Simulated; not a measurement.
Species: Ca XII. Configuration: [He] 2s1 2p5 3d1 (not the ground configuration). All-electron calculation, non-relativistic Kohn-Sham, PBE, spin-unpolarised, spherical densities, point nucleus. Program: a radial shooting solver on a logarithmic mesh with Libxc functionals.

Normalised radial functions P(r) = r R(r), r in bohr:

r	2s	2p	3p
0.004378	0.2124	0.0049	0.0024
0.006127	0.2867	0.0095	0.0046
0.008573	0.3814	0.0181	0.0088
0.012	0.4967	0.0342	0.0167
0.01679	0.6272	0.0639	0.0312
0.02349	0.7567	0.1172	0.0572
0.03287	0.8509	0.2094	0.1021
0.046	0.8522	0.3614	0.1755
0.06437	0.6823	0.5947	0.2867
0.09007	0.2689	0.9173	0.4351
0.126	-0.3916	1.2967	0.5937
0.1764	-1.1528	1.6310	0.6868
0.2468	-1.6994	1.7535	0.5864
0.3454	-1.7115	1.5254	0.1766
0.4833	-1.1848	0.9974	-0.4907
0.6763	-0.5229	0.4425	-1.0718
0.9464	-0.1280	0.1149	-1.1254
1.324	-0.0140	0.0141	-0.6558
1.853	-0.0005	0.0006	-0.1892
2.593	0.0000	0.0000	-0.0214

2s: eigenvalue -723.97 eV, 1 radial node at r = 0.105 bohr, <r> = 0.350 bohr, 90 % of the charge inside 0.540 bohr. 2p: eigenvalue -657.16 eV, 0 radial nodes, <r> = 0.308 bohr, 90 % of the charge inside 0.502 bohr. 3p (empty): eigenvalue -241.96 eV, 1 radial node at r = 0.381 bohr, <r> = 0.888 bohr, 90 % of the charge inside 1.31 bohr.

Cost: the run behind this took 0.06 s of wall time on one thread (processor not recorded).
